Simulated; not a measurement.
Consider the redistribution: `C[Si](O)(O)F` + `[CH3][Ga]([CH3])[TeH]` → `C[Si](O)(F)[TeH]` + `[CH3][Ga]([CH3])[OH]`.

Gas-phase electronic energies from the program, PBE0-D4/def2-TZVP geometries. CCSD(T)/CBS is the MP2 limit (def2-TZVPP, def2-QZVPP) plus CCSD(T) − MP2 in def2-TZVPP, frozen cores. This one scheme is used for every species. Functionals use def2-TZVPP. Elements past krypton have def2 core potentials. For Ga, Te outer-core shells are correlated without core-valence functions, which leaves a few kJ/mol of doubt a bond. Scalar relativity is left out up to krypton. One conformer a species, not always the lowest.

CCSD(T)/CBS gives +1.18 eV.

Task: Another level gave +1.20 eV. Which?
A. ωB97X-V/def2-TZVPP
B. HF/def2-TZVPP
C. PBE/def2-TZVPP
D. CCSD(T)/def2-TZVPP

Result: D. CCSD(T)/def2-TZVPP 1.20, PBE 1.05, HF/def2-TZVPP 1.40, ωB97X-V 1.13 eV.

Largest T1 diagnostic among the species: 0.013.

From PBE to PBE0 (25 % exact exchange), in def2-TZVPP and without D4, ΔE moves by +0.11 eV. In def2-TZVPP, CCSD(T) changes the Hartree–Fock value by −0.20 eV (the triples alone add −0.03 eV) and MP2 changes it by −0.21 eV.

CCSD(T)/CBS has its own doubt, a few kJ/mol and more with outer-core shells, so smaller differences from it don't rank the levels.

Wall-clock times of runs on species here (10 to 11 atoms): PBE0-D4/def2-TZVPP single point (4 runs), 2.1 to 6.5 s each on 2 to 4 threads; CCSD(T)/def2-TZVPP single point (4 runs), 4.4 s to 5.8 min each on 2 to 4 threads, plus one NVIDIA H100 GPU for one of the runs. They ran on AMD EPYC 7R13 or AMD EPYC 9R14 (where recorded). Some hosts and some GPUs were shared, so the times are rough. The program was a development build.
